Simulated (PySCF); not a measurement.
H$_{2}$BClF$_{2}$O (SMILES FB(F)Cl.O), singlet, at a GFN2-xTB geometry; BHANDHLYP/6-31G, TDA in PySCF.

The PySCF input:
```python
from pyscf import gto, scf, dft, tdscf

mol = gto.Mole()
mol.atom = '''
    B     0.234738    0.040796    0.240103
    F     1.506466   -0.354901    0.075529
    F    -0.060243    0.360639    1.508592
    Cl   -0.517718    0.968009   -1.048636
    O    -0.575051   -1.591914    0.167616
    H    -0.917720   -1.751625    1.058440
    H     0.129635   -2.224844   -0.030163
'''
mol.basis = '6-31g'
mol.charge = 0
mol.spin = 0
mol.verbose = 4
mol.build()

mf = dft.RKS(mol)
mf.xc = 'bhandhlyp'
mf.kernel()
td = mf.TDA()
td.nstates = 10
td.kernel()
td.analyze()
```

**Question.** What does PySCF print? Leave out banner, timings and long lists.

**Answer.** 
```
PySCF version 2.14.0

[INPUT] verbose = 4
[INPUT] num. atoms = 7
[INPUT] num. electrons = 50
[INPUT] charge = 0
[INPUT] spin (= nelec alpha-beta = 2S) = 0
[INPUT] symmetry False subgroup None
[INPUT] Mole.unit = angstrom
[INPUT] Symbol           X                Y                Z      unit          X                Y                Z       unit  Magmom
[INPUT]  1 B      0.234738000000   0.040796000000   0.240103000000 AA    0.443590531028   0.077093266978   0.453728911686 Bohr   0.0
[INPUT]  2 F      1.506466000000  -0.354901000000   0.075529000000 AA    2.846808155969  -0.670665691334   0.142729124462 Bohr   0.0
[INPUT]  3 F     -0.060243000000   0.360639000000   1.508592000000 AA   -0.113842770922   0.681508939837   2.850825713710 Bohr   0.0
[INPUT]  4 Cl    -0.517718000000   0.968009000000  -1.048636000000 AA   -0.978345229758   1.829271896114  -1.981634844359 Bohr   0.0
[INPUT]  5 O     -0.575051000000  -1.591914000000   0.167616000000 AA   -1.086688897657  -3.008281473861   0.316748334095 Bohr   0.0
[INPUT]  6 H     -0.917720000000  -1.751625000000   1.058440000000 AA   -1.734239459036  -3.310091522941   2.000161719285 Bohr   0.0
[INPUT]  7 H      0.129635000000  -2.224844000000  -0.030163000000 AA    0.244974646158  -4.204345829882  -0.056999809095 Bohr   0.0

nuclear repulsion = 233.296649097294
number of shells = 31
number of NR pGTOs = 142
number of NR cGTOs = 53
basis = 6-31g
ecp = {}

******** <class 'pyscf.dft.rks.RKS'> ********
method = RKS
initial guess = minao
damping factor = 0
level_shift factor = 0
DIIS = <class 'pyscf.scf.diis.CDIIS'>
diis_start_cycle = 1
diis_space = 8
diis_damp = 0
SCF conv_tol = 1e-09
SCF conv_tol_grad = None
SCF max_cycles = 50
direct_scf = True
direct_scf_tol = 1e-13
XC library pyscf.dft.libxc version 7.1.2
    S. Lehtola, C. Steigemann, M. J. T. Oliveira, and M. A. L. Marques,  SoftwareX 7, 1–5 (2018)
XC functionals = bhandhlyp
    A. D. Becke,  J. Chem. Phys. 98, 1372 (1993)
    Defined through Gaussian implementation.
radial grids:
    Treutler-Ahlrichs [JCP 102, 346 (1995); DOI:10.1063/1.469408] (M4) radial grids

becke partition: Becke, JCP 88, 2547 (1988); DOI:10.1063/1.454033
pruning grids: <function nwchem_prune>
grids dens level: 3
symmetrized grids: False
atomic radii adjust function: <function treutler_atomic_radii_adjust>
small_rho_cutoff = 0
Set gradient conv threshold to 3.16228e-05
Initial guess from minao.
tot grids = 95152
init E= -761.628818978686
  HOMO = -0.417024357192008  LUMO = 0.0359121107966911  gap/eV = 12.32503
cycle= 1 E= -760.960354531388  delta_E= 0.668  |g|= 0.776  |ddm|= 2.33
  HOMO = -0.347911097536327  LUMO = 0.039755947804847  gap/eV = 10.54896
cycle= 2 E= -760.987178427491  delta_E= -0.0268  |g|= 0.764  |ddm|= 1.16
  HOMO = -0.368582422174444  LUMO = 0.0334413958493025  gap/eV = 10.93963
cycle= 3 E= -761.082969256319  delta_E= -0.0958  |g|= 0.036  |ddm|= 0.502
  HOMO = -0.379484065319699  LUMO = 0.0413341527572122  gap/eV = 11.45105
cycle= 4 E= -761.083239347522  delta_E= -0.00027  |g|= 0.0179  |ddm|= 0.0652
  HOMO = -0.375926669403953  LUMO = 0.0423292532813893  gap/eV = 11.38132
cycle= 5 E= -761.083325565985  delta_E= -8.62e-05  |g|= 0.0026  |ddm|= 0.0242
  HOMO = -0.375998435692407  LUMO = 0.0420362112202799  gap/eV = 11.37530
cycle= 6 E= -761.083326652169  delta_E= -1.09e-06  |g|= 0.0015  |ddm|= 0.00304
  HOMO = -0.376126062422869  LUMO = 0.042111611388298  gap/eV = 11.38083
cycle= 7 E= -761.083327110482  delta_E= -4.58e-07  |g|= 0.000114  |ddm|= 0.00124
  HOMO = -0.376089120491264  LUMO = 0.0421181278210012  gap/eV = 11.38000
cycle= 8 E= -761.083327115448  delta_E= -4.97e-09  |g|= 2.68e-05  |ddm|= 0.000203
  HOMO = -0.376098546754981  LUMO = 0.042120876716234  gap/eV = 11.38033
cycle= 9 E= -761.083327115732  delta_E= -2.84e-10  |g|= 2.97e-06  |ddm|= 4.93e-05
  HOMO = -0.376097785228734  LUMO = 0.0421212174996253  gap/eV = 11.38032
Extra cycle  E= -761.083327115734  delta_E= -2.16e-12  |g|= 2.57e-06  |ddm|= 5.28e-06
converged SCF energy = -761.083327115734

******** <class 'pyscf.tdscf.rks.TDA'> for <class 'pyscf.dft.rks.RKS'> ********
nstates = 10 singlet
deg_eia_thresh = 1.000e-03
wfnsym = None
conv_tol = 1e-05
eigh lindep = 1e-12
eigh level_shift = 0
eigh max_cycle = 100

Excitation energies (eV)
[ 9.21091401  9.2538344  10.16137481 11.00123465 11.03171655 11.42906329
 11.61965779 11.70865478 11.71853909 11.74844968]

** Singlet excitation energies and oscillator strengths **
Excited State   1:      9.21091 eV    134.61 nm  f=0.0016
      25 -> 26        0.69314
      25 -> 28        0.10543
Excited State   2:      9.25383 eV    133.98 nm  f=0.0351
      24 -> 26        0.69498
Excited State   3:     10.16137 eV    122.02 nm  f=0.0400
      19 -> 26        0.14527
      22 -> 26        0.58979
      23 -> 26       -0.33495
Excited State   4:     11.00123 eV    112.70 nm  f=0.0637
      19 -> 26       -0.12226
      22 -> 26       -0.29171
      23 -> 26       -0.57211
      23 -> 28       -0.12255
      24 -> 28       -0.20101
Excited State   5:     11.03172 eV    112.39 nm  f=0.0003
      25 -> 26        0.10657
      25 -> 28       -0.69536
Excited State   6:     11.42906 eV    108.48 nm  f=0.0790
      23 -> 26       -0.17485
      23 -> 29       -0.11219
      24 -> 28        0.62404
      24 -> 29       -0.19670
Excited State   7:     11.61966 eV    106.70 nm  f=0.0029
      21 -> 26       -0.11765
      25 -> 29        0.68197
Excited State   8:     11.70865 eV    105.89 nm  f=0.0241
      24 -> 27       -0.15678
      24 -> 28        0.15683
      24 -> 29        0.61937
      25 -> 27        0.20013
Excited State   9:     11.71854 eV    105.80 nm  f=0.0093
      24 -> 27       -0.66345
      24 -> 29       -0.10917
      25 -> 27       -0.18015
Excited State  10:     11.74845 eV    105.53 nm  f=0.0156
      24 -> 27        0.13786
      24 -> 29        0.19942
      25 -> 27       -0.64783

** Transition electric dipole moments (AU) **
state          X           Y           Z        Dip. S.      Osc.
  1        -0.0526     -0.0076      0.0648      0.0070      0.0016
  2         0.0046     -0.3590      0.1616      0.1550      0.0351
  3        -0.1987     -0.3465     -0.0334      0.1607      0.0400
  4         0.0395     -0.4235      0.2357      0.2364      0.0637
  5        -0.0163      0.0279     -0.0021      0.0010      0.0003
  6         0.1773     -0.3440      0.3638      0.2821      0.0790
  7         0.0772     -0.0413     -0.0488      0.0100      0.0029
  8         0.1929     -0.0938      0.1946      0.0839      0.0241
  9         0.0950     -0.0527     -0.1439      0.0325      0.0093
 10         0.0576     -0.1405      0.1763      0.0541      0.0156

** Transition velocity dipole moments (imaginary part, AU) **
state          X           Y           Z        Dip. S.      Osc.
  1        -0.0134     -0.0026      0.0151      0.0004      0.0008
  2        -0.0089     -0.0925      0.0297      0.0095      0.0186
  3        -0.0890     -0.1146     -0.0331      0.0222      0.0396
  4         0.0508     -0.1497      0.1221      0.0399      0.0658
  5        -0.0092      0.0102     -0.0003      0.0002      0.0003
  6         0.0156     -0.0875      0.0596      0.0114      0.0182
  7         0.0515     -0.0245     -0.0407      0.0049      0.0077
  8         0.0554     -0.0090      0.0429      0.0050      0.0077
  9         0.0385     -0.0235     -0.0517      0.0047      0.0073
 10         0.0158     -0.0317      0.0475      0.0035      0.0054

** Transition magnetic dipole moments (imaginary part, AU) **
state          X           Y           Z
  1        -0.0544     -0.1049     -0.0522
  2         0.2256     -0.0853     -0.2012
  3        -0.4013      0.1804      0.4135
  4         0.4317     -0.1943     -0.4516
  5        -0.1659      0.0706     -0.1651
  6        -0.1522      0.0680      0.1224
  7         0.0184     -0.1133      0.0676
  8        -0.0389      0.0276     -0.0518
  9        -0.1639      0.1144     -0.2165
 10         0.0710     -0.0321     -0.0410
```
